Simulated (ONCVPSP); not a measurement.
# Cm: ONCV pseudisation with PBE, scalar-relativistic reference atom.

- Element: curium
- Generator: ONCVPSP 4.0.1
- Type: optimised norm-conserving Vanderbilt (ONCV)
- Functional: PBE
- Relativity: scalar-relativistic
- Frozen core: [Xe] 4f14 5d10
- Valence charge: 18
- Reference configuration: 5f7 6s2 6p6 6d1.5 7s1.5
- Partial waves: 6s+7s: rc 1.95 bohr, ncon 4, nbas 7, qcut 5.3 1/bohr, 2 projectors; 6p: rc 2.30 bohr, ncon 3, nbas 6, qcut 6.5 1/bohr, 3 projectors, debl 2 Ha; 6d: rc 0.90 bohr, ncon 4, nbas 7, qcut 9.2 1/bohr, 3 projectors, debl 0.3 Ha; 5f: rc 1.05 bohr, ncon 4, nbas 9, qcut 9.5 1/bohr, 1 projector
- Local potential: polynomial inside 0.65 bohr (lpopt 1, dvloc0 -1 Ha)
- Core correction: Teter function, fcfact 5.75, rcfact 1.3

All-electron outer shells of the reference configuration (PBE, scalar-relativistic, ld1.x):

```tsv
shell	level (eV)	outermost node (bohr)	outermost maximum (bohr)
5d	-120.65	0.40	0.73
6s	-55.64	0.72	1.23
6p	-25.57	0.82	1.49
5f	-6.40	0.40	0.91
7s	-4.39	1.60	3.27
6d	-1.81	0.98	2.28
```

Is a potential produced?

No. ONCVPSP 4.0.1 stopped with "oncvpsp: lschvkbb ERROR 3 2 100": the bound-state solver with the separable projectors failed. The 6d radius of 0.90 bohr lies inside the outermost node of the all-electron wave at 0.98 bohr.

Time and hardware: the ONCVPSP run behind this lasted 2.8 s of wall time on one thread (processor not recorded).
